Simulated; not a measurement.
Reactions of `CB([SiH3])Cl`.

Program: an electronic-structure code. Geometries: PBE0-D4/def2-TZVP. ΔE: electronic, gas phase. CBS: MP2 limit from def2 TZ/QZ plus the TZ coupled-cluster correction, frozen cores. This one scheme is used for every species. DFT in def2-TZVPP. Elements past krypton have def2 core potentials. For Ge, Sb outer-core shells are correlated without core-valence functions, which leaves a few kJ/mol of doubt a bond. Scalar relativity is left out up to krypton. One conformer a species, not always the lowest. Close contacts that the SMILES don't draw, and that count in the energies: Cl···Al 2.50 Å in `[CH3][Al]([CH3])[CH2]Cl`; Cl···B 2.32 Å in `CB([SiH3])CCl`.

```
                                                                                reaction  r2SCAN-D4 (kcal/mol)  ωB97X-V (kcal/mol)  CCSD/CBS(def2) (kcal/mol)
                          `CB([SiH3])Cl` + `C[BH][SbH2]` → `CBB(C)[SiH3]` + `[Cl][SbH2]`                  11.4                12.1                       13.2
         `CB([SiH3])Cl` + `C[N]([GeH3])[SiH2]O` → `C[B](Cl)[GeH3]` + `CN([SiH3])[SiH2]O`                 -13.0               -12.4                      -13.4
                                     `CB([SiH3])Cl` + `NB(F)F` → `FB(F)N[SiH3]` + `CBCl`                 -13.7               -14.7                      -15.6
`CB([SiH3])Cl` + `[CH3][Ge]([NH2])([OH])[F]` → `C[O][Ge]([CH3])([NH2])[F]` + `[SiH3]BCl`                  27.0                25.0                       26.3
   `CB([SiH3])Cl` + `[CH3][Al]([CH3])[CH2]Cl` → `CB([SiH3])CCl` + `[CH3][Al]([CH3])[Cl]`                 -17.9               -18.2                      -19.0
                                 `CB([SiH3])Cl` + `CO[Si]N` → `COB([SiH3])Cl` + `C[Si]N`                   0.6                 0.9                        0.9
```

Q: Give the CCSD(T)/CBS values in the same order. (Estimate.)

A: the program gave: 13.8, -13.1, -15.1, 26.5, -18.6, 0.4 kcal/mol.

Largest T1 diagnostic: 0.014, for `C[BH][SbH2]`.

Wall times of runs on species here (4 to 15 atoms): PBE0-D4/def2-TZVPP single point (19 runs), 1.1 to 10 s each on 2 to 4 threads, plus one NVIDIA H100 GPU for 3 of the runs; CCSD(T)/def2-TZVPP single point (19 runs), 2.2 s to 17 min each on 2 to 4 threads, plus one NVIDIA H100 GPU for 4 of the runs. They ran on various AMD EPYC and Arm Neoverse processors (where recorded). Some hosts and some GPUs were shared, and the program was a development build.
